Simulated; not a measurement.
```yaml
crystal:
  periodic: [false, false, false]
  atoms:
    - {symbol: Rb, position_ang: [2.631918, -1.576641, -0.507265]}
    - {symbol: Rb, position_ang: [1.480169, 3.331252, 1.383621]}
    - {symbol: Pb, position_ang: [-1.364981, -2.370523, 0.716764]}
    - {symbol: Pb, position_ang: [-0.932196, 1.151132, -1.142237]}
    - {symbol: Br, position_ang: [-0.390203, -2.053074, -1.927462]}
    - {symbol: Br, position_ang: [-3.336642, -0.153134, -0.121787]}
    - {symbol: Br, position_ang: [1.042046, -3.753247, 1.456250]}
    - {symbol: Br, position_ang: [-1.431096, 3.700421, 0.008153]}
    - {symbol: Br, position_ang: [2.171684, 1.644093, -1.347304]}
    - {symbol: Br, position_ang: [0.129310, 0.079732, 1.481276]}
basis:
  gaussian: {orbitals: def2-TZVP}
magnetization: {spin_polarized: true, initial_magnetization: 2}
hamiltonian: {xc: pbe0, dispersion: d4}
scf: {omitted_lower_state_checks: [starts]}
output: {orbitals: {seedname: orbitals}}
```

```sh
$ dft run in.yaml --threads 6 --pin off --events-out ev --progress --plain --max-ram 7833MiB
```

Task: Does this run fit into the memory that it is given?

Result: No. It has 454 basis functions, and the program plans for 12 GiB where 8 GiB are given.

Timing: the PBE0-D4/def2-TZVP single point behind this (10 atoms in its input) lasted 23 s of wall time on 6 threads of AMD EPYC. The host was shared with other jobs. The program was a development build.
